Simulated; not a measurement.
Values are calculated unless marked as measured or tabulated.
The thallium ion Tl5+, 76 electrons, occupied as [Xe] 4f14 5d7 6s1 (not the ground configuration).

Code: a radial shooting solver on a logarithmic mesh with Libxc functionals. Model: scalar-relativistic Kohn-Sham, PBEsol, spin-polarised, spherical densities, finite nucleus; open shells are filled with parallel spins first (spin-orbit coupling, left out, can overturn this in heavy ions); Fermi nuclear charge, rms radius 5.4759 fm.

Energy parts (eV):
total: -550439.16
kinetic: 619549.49
electron-nucleus: -1367303.50
Hartree: 207394.90
exchange-correlation: -10080.04

Orbitals (lengths in bohr, moments of r in powers of bohr; r(max) is where P^2 peaks; r(90%) holds 90 % of the orbital's charge):
| orbital | occ. | eigenvalue (eV) | <1/r> | r(90%) | <r> | r(max) |
|---|---|---|---|---|---|---|
| 1s up | 1 | -85621.59 | 99.35 | 0.0299 | 0.01633 | 0.01004 |
| 1s down | 1 | -85621.55 | 99.35 | 0.0299 | 0.01633 | 0.01004 |
| 2s up | 1 | -15304.77 | 23.33 | 0.107 | 0.06878 | 0.05817 |
| 2s down | 1 | -15304.42 | 23.33 | 0.107 | 0.06878 | 0.05817 |
| 2p up | 3 | -13180.36 | 20.59 | 0.102 | 0.06236 | 0.04833 |
| 2p down | 3 | -13180.07 | 20.59 | 0.102 | 0.06236 | 0.04833 |
| 3s up | 1 | -3706.418 | 8.647 | 0.261 | 0.1776 | 0.1640 |
| 3s down | 1 | -3706.247 | 8.647 | 0.261 | 0.1776 | 0.1640 |
| 3p up | 3 | -3094.651 | 7.848 | 0.268 | 0.1793 | 0.1638 |
| 3p down | 3 | -3094.468 | 7.848 | 0.268 | 0.1793 | 0.1638 |
| 3d up | 5 | -2459.173 | 7.374 | 0.252 | 0.1625 | 0.1334 |
| 3d down | 5 | -2458.905 | 7.373 | 0.252 | 0.1625 | 0.1334 |
| 4s up | 1 | -881.1782 | 3.720 | 0.561 | 0.3918 | 0.3690 |
| 4s down | 1 | -880.8200 | 3.719 | 0.561 | 0.3918 | 0.3690 |
| 4p up | 3 | -680.4881 | 3.349 | 0.605 | 0.4177 | 0.3890 |
| 4p down | 3 | -680.1377 | 3.349 | 0.605 | 0.4176 | 0.3890 |
| 4d up | 5 | -444.8805 | 3.009 | 0.655 | 0.4398 | 0.3954 |
| 4d down | 5 | -444.4703 | 3.009 | 0.655 | 0.4396 | 0.3954 |
| 4f up | 7 | -184.0477 | 2.607 | 0.744 | 0.4670 | 0.3576 |
| 4f down | 7 | -183.5208 | 2.611 | 0.741 | 0.4659 | 0.3575 |
| 5s up | 1 | -200.1406 | 1.562 | 1.24 | 0.8706 | 0.8063 |
| 5s down | 1 | -198.0695 | 1.570 | 1.23 | 0.8676 | 0.8044 |
| 5p up | 3 | -144.4002 | 1.346 | 1.42 | 0.9886 | 0.8994 |
| 5p down | 3 | -141.9075 | 1.354 | 1.41 | 0.9844 | 0.8966 |
| 5d up | 5 | -80.3482 | 1.044 | 1.83 | 1.243 | 1.079 |
| 5d down | 2 | -77.3711 | 1.050 | 1.83 | 1.239 | 1.074 |
| 6s up | 1 | -62.5287 | 0.6718 | 2.72 | 1.932 | 1.803 |
| 6s down | 0 | -59.7369 | 0.6627 | 2.76 | 1.954 | 1.812 |

The highest occupied level is 6s up at -62.529 eV. The density falls to 0.001 e/bohr^3 at r = 3.14 bohr. The spin density at the nucleus is 381.2 e/bohr^3 (1s 0.8, 2s -2.7, 3s 0.1, 4s 2.9, 5s -22.4, 6s 402.6).

Timing: the run behind this needed 0.24 s of wall time on one thread (processor not recorded).
